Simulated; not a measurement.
Q: U38+, configuration [Kr] 4d10 4f8. Calculated with a radial shooting solver on a logarithmic mesh with Libxc functionals: non-relativistic Kohn-Sham, LDA (Slater exchange, Perdew-Wang correlation), spin-unpolarised, spherical densities, point nucleus; relativity is left out, which matters for an element this heavy. Some entries of the table are withheld. Estimate them.

orbital,occ.,eigenvalue (hartree),<r> (bohr),<1/r> (bohr^-1)
1s,2,(1),0.01644,91.40
2s,2,-691.0884,0.06880,21.68
2p,6,-670.4784,0.05801,21.73
3s,2,-211.3516,0.1706,8.573
3p,6,-201.3353,0.1617,8.538
3d,10,-182.6255,0.1401,8.482
4s,2,-86.56190,0.3513,4.051
4p,6,-81.91950,0.3486,3.991
4d,10,(2),0.3395,3.872
4f,8,-61.83802,0.3149,3.687

A: 
(1) 1s eigenvalue (hartree): -3740.969
(2) 4d eigenvalue (hartree): -73.34700

Run time: the calculation behind this took 0.1 s (wall time) on one thread (processor not recorded).
